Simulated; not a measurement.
Values are calculated unless marked as measured or tabulated.
Species: Mt. Configuration: [Rn] 5f14 6d5 7s2 7p2 (a chosen configuration; the ground configuration is not known). Level of theory: scalar-relativistic Kohn-Sham, XLYP, spin-polarised, spherical densities, point nucleus; open shells are filled with parallel spins first (spin-orbit coupling, left out, can overturn this in heavy ions) (a radial shooting solver on a logarithmic mesh with Libxc functionals).

Unscreened Slater integrals over Kohn-Sham orbitals (cm^-1). They are taken over the spin-up orbitals.

\begin{tabular}{lr}
integral & value \\ \hline
F0(7p,7p) & 51772 \\
F2(7p,7p) & 27596 \\
F0(7p,6d) & 63960 \\
F2(7p,6d) & 21678 \\
G1(7p,6d) & 11046 \\
G3(7p,6d) & 8450.7 \\
F0(7p,7s) & 60834 \\
G1(7p,7s) & 28855 \\
F0(7p,5f) & 68242 \\
F2(7p,5f) & 8515.9 \\
G2(7p,5f) & 1901.6 \\
G4(7p,5f) & 1719.2 \\
F0(6d,6d) & 108740 \\
F2(6d,6d) & 57751 \\
F4(6d,6d) & 38591 \\
F0(6d,7s) & 89916 \\
G2(6d,7s) & 32332 \\
F0(6d,5f) & 136400 \\
F2(6d,5f) & 40373 \\
F4(6d,5f) & 20105 \\
G1(6d,5f) & 14605 \\
G3(6d,5f) & 12811 \\
G5(6d,5f) & 10240 \\
F0(7s,7s) & 80210 \\
F0(7s,5f) & 102370 \\
G3(7s,5f) & 4703.1 \\
F0(5f,5f) & 255280 \\
F2(5f,5f) & 129580 \\
F4(5f,5f) & 86107 \\
F6(5f,5f) & 63866 \\
\end{tabular}

Derived for the open shells (J is the average intra-shell exchange parameter used in DFT+U). 6d: Racah B = F2/49 - 5 F4/441 = 741.0 cm^-1, C = 35 F4/441 = 3063 cm^-1, C/B = 4.13, F4/F2 = 0.668, J = (F2 + F4)/14 = 6882 cm^-1. 7p: J = F2/5 = 5519 cm^-1.

The calculation behind this needed 0.44 s on one thread (processor not recorded).
